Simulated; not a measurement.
`BSC(=C)[SiH3]` + `C=C=CCl` → `C=C=C([SiH3])Cl` + `BSC=C`  (formal exchange of groups at the Si–C bond)

Gas-phase electronic energies from the program, PBE0-D4/def2-TZVP geometries. CCSD(T)/CBS is the MP2 limit (def2-TZVPP, def2-QZVPP) plus CCSD(T) − MP2 in def2-TZVPP, frozen cores. Functionals use def2-TZVPP. B3LYP here is the variant with VWN-RPA as its local correlation; programs differ in this. Each species was taken in one conformer, which may not be the lowest.

`BSC(=C)[SiH3]`:

```xyz
12

B     0.071    1.499   -1.794
S     0.945    0.006   -1.511
C     0.420   -0.639    0.050
C     0.978   -1.782    0.451
Si   -0.859    0.215    1.120
H     0.327    2.048   -2.820
H    -0.722    1.933   -1.018
H     0.703   -2.234    1.398
H     1.723   -2.304   -0.144
H    -2.162    0.327    0.416
H    -0.406    1.569    1.526
H    -1.018   -0.638    2.326
```

`C=C=CCl`:

```xyz
7

C    -0.780   -0.802    0.770
C    -0.015   -0.088    0.002
C     0.755    0.611   -0.775
Cl    0.908    2.329   -0.646
H    -0.411   -1.218    1.703
H    -1.814   -1.003    0.505
H     1.358    0.172   -1.559
```

`C=C=C([SiH3])Cl`:

```xyz
10

C     0.214    1.642    1.491
C     0.157    0.974    0.378
C     0.089    0.257   -0.704
Si   -0.249   -1.579   -0.705
Cl    0.319    0.994   -2.273
H     1.151    1.766    2.024
H    -0.673    2.103    1.915
H    -1.481   -1.849   -1.489
H    -0.420   -2.022    0.700
H     0.893   -2.286   -1.338
```

`BSC=C`:

Cartesian coordinates in Å:
```
B 2.085 -0.263 0.161
S 0.609 0.171 1.006
C -0.656 0.040 -0.205
C -1.927 0.301 0.065
H 2.063 -0.559 -0.994
H 3.084 -0.239 0.810
H -0.324 -0.271 -1.190
H -2.252 0.611 1.052
H -2.682 0.210 -0.706
```

```json
{"level": "PBE-D4", "ΔE (kJ/mol)": "-11.9", "difference from CCSD(T)/CBS": "-0.1"}
{"level": "r2SCAN-D4", "ΔE (kJ/mol)": "-14.4", "difference from CCSD(T)/CBS": "-2.6"}
{"level": "PBE0-D4", "ΔE (kJ/mol)": "-11.8", "difference from CCSD(T)/CBS": "0.0"}
{"level": "B3LYP-D4", "ΔE (kJ/mol)": "-13.7", "difference from CCSD(T)/CBS": "-1.9"}
{"level": "ωB97X-V", "ΔE (kJ/mol)": "-12.6", "difference from CCSD(T)/CBS": "-0.8"}
{"level": "ωB97M-V", "ΔE (kJ/mol)": "-12.0", "difference from CCSD(T)/CBS": "-0.2"}
{"level": "B2PLYP", "ΔE (kJ/mol)": "-16.0", "difference from CCSD(T)/CBS": "-4.2"}
{"level": "PBE", "ΔE (kJ/mol)": "-14.5", "difference from CCSD(T)/CBS": "-2.7"}
{"level": "r2SCAN", "ΔE (kJ/mol)": "-15.0", "difference from CCSD(T)/CBS": "-3.2"}
{"level": "PBE0", "ΔE (kJ/mol)": "-14.0", "difference from CCSD(T)/CBS": "-2.2"}
{"level": "B3LYP", "ΔE (kJ/mol)": "-17.9", "difference from CCSD(T)/CBS": "-6.1"}
{"level": "HF/def2-TZVPP", "ΔE (kJ/mol)": "-20.1", "difference from CCSD(T)/CBS": "-8.3"}
{"level": "MP2/def2-TZVPP", "ΔE (kJ/mol)": "-13.1", "difference from CCSD(T)/CBS": "-1.3"}
{"level": "SCS-MP2/def2-TZVPP", "ΔE (kJ/mol)": "-13.9", "difference from CCSD(T)/CBS": "-2.1"}
{"level": "CCSD/def2-TZVPP", "ΔE (kJ/mol)": "-12.5", "difference from CCSD(T)/CBS": "-0.7"}
{"level": "CCSD(T)/def2-TZVPP", "ΔE (kJ/mol)": "-11.4", "difference from CCSD(T)/CBS": "0.4"}
{"level": "HF/def2-QZVPP", "ΔE (kJ/mol)": "-20.2", "difference from CCSD(T)/CBS": "-8.4"}
{"level": "MP2/def2-QZVPP", "ΔE (kJ/mol)": "-13.3", "difference from CCSD(T)/CBS": "-1.5"}
{"level": "SCS-MP2/def2-QZVPP", "ΔE (kJ/mol)": "-14.1", "difference from CCSD(T)/CBS": "-2.3"}
{"level": "HF/CBS(def2)", "ΔE (kJ/mol)": "-20.2", "difference from CCSD(T)/CBS": "-8.4"}
{"level": "MP2/CBS(def2)", "ΔE (kJ/mol)": "-13.4", "difference from CCSD(T)/CBS": "-1.6"}
{"level": "CCSD/CBS(def2)", "ΔE (kJ/mol)": "-12.8", "difference from CCSD(T)/CBS": "-1.0"}
{"level": "CCSD(T)/CBS", "ΔE (kJ/mol)": "-11.8", "difference from CCSD(T)/CBS": "0"}
```

Largest T1 diagnostic among the species: 0.014.

In def2-TZVPP, CCSD(T) changes the Hartree–Fock value by +8.7 kJ/mol (the triples alone add +1.0 kJ/mol) and MP2 changes it by +7.1 kJ/mol. The D4 term adds +4.2 kJ/mol with B3LYP and +2.2 kJ/mol with PBE0; it sums over pairs of atoms, weighted by their polarisabilities, and B3LYP, whose exchange is more repulsive, gets the larger term.

CCSD(T)/CBS has its own doubt, a few kJ/mol and more with outer-core shells, so smaller differences from it don't rank the levels.

Wall times of runs on species here (7 to 12 atoms): PBE-D4/def2-TZVPP single point (4 runs), 1.2 to 3.4 s each on 2 to 4 threads; B3LYP-D4/def2-TZVPP single point (4 runs), 1.9 to 7 s each on 2 to 4 threads; B97M-V/def2-TZVPP single point (2 runs), 3.6 to 7 s each on 2 threads; wB97M-V/def2-TZVPP single point (4 runs), 4.3 to 15 s each on 2 to 4 threads; PBE0-D4/def2-TZVP relaxation (4 runs), 17 to 37 s each on 2 to 4 threads; PBE0-D4/def2-TZVP vibrational analysis (2 runs), 47 s to 1.8 min each on 2 threads. They ran on various AMD EPYC and Arm Neoverse processors. The hosts were shared with other jobs. The program was a development build.
